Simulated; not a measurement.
Values are calculated unless marked as measured or tabulated.
Neutral oganesson, 118 electrons, occupied as [Rn] 5f14 6d10 7s2 7p6 (a chosen configuration; the ground configuration is not known). Level of theory: scalar-relativistic Kohn-Sham, OLYP, spin-unpolarised, spherical densities, finite nucleus; Fermi nuclear charge, rms radius 6.14 fm (estimated from 0.836 A^(1/3) + 0.57 fm) (a radial shooting solver on a logarithmic mesh with Libxc functionals).

Normalised radial functions P(r) = r R(r), r in bohr:

```
   r/bohr * 7s (the largest magnitude, 0.87, reaches the edge; | marks zero)
 0.002419                             |  *
 0.003879                             |  *
 0.006219                             | *
  0.00997                            *|
  0.01598                          *  |
  0.02562                         *   |
  0.04108                             *
  0.06586                             |     *
   0.1056                             *
   0.1706                     *       |
   0.2736                             |      *
   0.4386                             | *
   0.7031              *              |
    1.127                             |             *
    1.807                             |                          *
    2.897                             |         *
    4.645                             |*
    7.447                             *
```

7s: eigenvalue -27.773 eV, 6 radial nodes at r = 0.00876, 0.0398, 0.105, 0.226, 0.453, 0.936 bohr, <r> = 1.79 bohr, 90 % of the charge inside 2.54 bohr.

Time and hardware: the run behind this took 0.26 s on one thread (processor not recorded).
